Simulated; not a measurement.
`[CH3][Ga-]([CH3])([PH3+])[Cl]`, 14 atoms. The species carries charge 0 and has multiplicity 1. Correlated methods include outer-core shells of Ga, which these sets cover unevenly. Scalar relativity is left out up to krypton. All runs use 4 threads of an Arm Neoverse V2 on a shared host. Correlated methods freeze the cores.

(1) Give the basis size and wall time and peak host memory of each of these runs. RHF-MP2/def2-TZVPP energy; RKS PBE0-D4/def2-SVP energy; RKS BLYP-D4/def2-TZVPP energy; RKS PBE0-D4/def2-TZVP relaxation (26 steps); RKS ωB97M-V/def2-QZVPP energy; RKS HSE06 (plane-wave form)-D4/def2-TZVPP energy; RKS revPBE-D4/def2-TZVPP energy; RKS PBE0-D4/def2-QZVPP energy; RKS ωB97M-V/def2-SVP energy; RHF-CCSD(T)/def2-SVP energy; RHF-MP2/def2-QZVPP energy; RKS PBE0-D4/def2-TZVP frequencies. (Best estimate.)

Answers

(1) The calculation gave: Other jobs shared the machine, so times are rough.

```tsv
level	job	functions	wall time	peak host memory (GiB)
RKS PBE0-D4/def2-SVP	energy	141	2.5 s	0.6
RKS revPBE-D4/def2-TZVPP	energy	320	4.1 s	0.56
RKS BLYP-D4/def2-TZVPP	energy	320	4.1 s	0.56
RKS HSE06 (plane-wave form)-D4/def2-TZVPP	energy	320	8.5 s	1.3
RHF-MP2/def2-TZVPP	energy	320	8.5 s	1
RKS ωB97M-V/def2-SVP	energy	141	9 s	0.6
RHF-CCSD(T)/def2-SVP	energy	141	23 s	0.99
RKS PBE0-D4/def2-QZVPP	energy	613	26 s	3.1
RKS ωB97M-V/def2-QZVPP	energy	613	50 s	3.7
RHF-MP2/def2-QZVPP	energy	613	61 s	5.3
RKS PBE0-D4/def2-TZVP	relaxation (26 steps)	238	3.1 min	0.89
RKS PBE0-D4/def2-TZVP	frequencies	238	7.1 min	0.89
```
